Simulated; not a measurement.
All-electron atom: Ta IV in [Xe] 4f14 5d2. Calculated with a radial shooting solver on a logarithmic mesh with Libxc functionals: Dirac Kohn-Sham, PBE, spin-unpolarised, spherical densities, finite nucleus; open shells are shared between the two j in proportion to 2j + 1; Fermi nuclear charge, rms radius 5.3507 fm.

Unscreened Slater integrals over Kohn-Sham orbitals (hartree). Large and small components are both included. Empty in this configuration: 6s1/2.

integral            value
F0(5d5/2,5d5/2)   0.48519
F2(5d5/2,5d5/2)   0.25322
F4(5d5/2,5d5/2)   0.16713
F0(5d5/2,5d3/2)   0.49125
F2(5d5/2,5d3/2)   0.25617
G2(5d5/2,5d3/2)   0.25596
G4(5d5/2,5d3/2)   0.16896
F0(5d5/2,4f7/2)   0.62441
F2(5d5/2,4f7/2)   0.14493
F4(5d5/2,4f7/2)  0.068468
G1(5d5/2,4f7/2)  0.059381
G3(5d5/2,4f7/2)  0.050289
G5(5d5/2,4f7/2)  0.038812
F0(5d5/2,4f5/2)   0.62540
F2(5d5/2,4f5/2)   0.14265
F4(5d5/2,4f5/2)  0.066893
G1(5d5/2,4f5/2)  0.056714
G3(5d5/2,4f5/2)  0.048520
G5(5d5/2,4f5/2)  0.037554
F0(5d5/2,6s1/2)   0.37988
G2(5d5/2,6s1/2)   0.11108
F0(5d3/2,5d3/2)   0.49760
F2(5d3/2,5d3/2)   0.25953
F0(5d3/2,4f7/2)   0.63910
F2(5d3/2,4f7/2)   0.15248
G3(5d3/2,4f7/2)  0.054074
G5(5d3/2,4f7/2)  0.041604
F0(5d3/2,4f5/2)   0.64015
F2(5d3/2,4f5/2)   0.15012
G1(5d3/2,4f5/2)  0.061823
G3(5d3/2,4f5/2)  0.052294
F0(5d3/2,6s1/2)   0.38224
G2(5d3/2,6s1/2)   0.10556
F0(4f7/2,4f7/2)    1.4422
F2(4f7/2,4f7/2)   0.68989
F4(4f7/2,4f7/2)   0.43375
F6(4f7/2,4f7/2)   0.31231
F0(4f7/2,4f5/2)    1.4536
F2(4f7/2,4f5/2)   0.69566
F4(4f7/2,4f5/2)   0.43745
G2(4f7/2,4f5/2)   0.69315
G4(4f7/2,4f5/2)   0.43594
G6(4f7/2,4f5/2)   0.31393
F0(4f7/2,6s1/2)   0.43534
G3(4f7/2,6s1/2)  0.016474
F0(4f5/2,4f5/2)    1.4652
F2(4f5/2,4f5/2)   0.70168
F4(4f5/2,4f5/2)   0.44133
F0(4f5/2,6s1/2)   0.43580
G3(4f5/2,6s1/2)  0.016143
F0(6s1/2,6s1/2)   0.33365

Timing: the run behind this needed 0.25 s of wall time on one thread (processor not recorded).
